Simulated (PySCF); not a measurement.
Ionisation energy of Ac⁶⁷⁺ by level of theory

Ac⁶⁷⁺ [Ar] 3d4 (5D) → Ac⁶⁸⁺ [Ar] 3d3 (4F), as a difference of total energies. Calculation: PySCF 2.14, in an even-tempered Gaussian basis (17 s from 21 bohr⁻², ratio 2.5; 13 p from 27 bohr⁻², ratio 2.5; 7 d from 27 bohr⁻², ratio 2.5; 4 f from 98 bohr⁻², ratio 2.7; 3 g from 150 bohr⁻², ratio 2.7); the spin-free X2C one-electron Hamiltonian (Gaussian nucleus). Correlated levels: outer shells: [Ne] frozen; virtual orbitals above 40 to 60 times the deepest correlated orbital energy dropped. The calculations carry no spin-orbit coupling.

```json
{"method": "UHF", "ionisation energy (eV)": "7864.5"}
{"method": "LDA", "ionisation energy (eV)": "7861.9"}
{"method": "PBE", "ionisation energy (eV)": "7860.9"}
{"method": "PBE0", "ionisation energy (eV)": "7862.3"}
{"method": "r2SCAN", "ionisation energy (eV)": "7861.0"}
{"method": "B2PLYP", "ionisation energy (eV)": "7863.2"}
{"method": "revPBE", "ionisation energy (eV)": "7860.8"}
{"method": "MP2 (outer shells)", "ionisation energy (eV)": "7864.9"}
{"method": "SCS-MP2 (outer shells)", "ionisation energy (eV)": "7864.3"}
```

Spin-orbit coupling is strong in these open shells (close to jj coupling). The scalar numbers leave it out and a first-order estimate fails, so it can dominate the gap to the real levels.

Breit and QED terms and the two-electron picture change are absent.

For comparison: 7950 ± 40 eV (theoretical estimate listed by NIST; NIST Atomic Spectra Database, ionization energies).
